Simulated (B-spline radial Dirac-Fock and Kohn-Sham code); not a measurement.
Z = 102 (nobelium), transition energy 875 keV. Level of theory: a Dirac-Hartree-Slater potential of the neutral atom with a Latter tail (no hole, which puts coefficients of high multipoles low close above an edge), finite nucleus with surface currents; a radial finite-basis atomic code. Subshells that would emit electrons below 1 keV are left out.

Q: A pure transition shows α(K) = 0.208, L1/L2 = 5.09 and L1/L3 = 62.0. What is its multipolarity?
A. M2
B. E2
C. M3
D. M4
E. M1
F. E3
G. E4
H. E1

A: A. For comparison, α(K), L1/L2, L1/L3 are E1 0.00554, 5.31, 16.0; E2 0.0170, 1.34, 10.3; E3 0.0385, 0.785, 9.46; E4 0.0746, 0.586, 7.98; M1 0.103, 6.06, 344; M3 0.333, 3.90, 14.5; M4 0.524, 3.13, 5.98.

Values without a named source are computed, but for edge energies of neutral atoms, which are taken from tables.
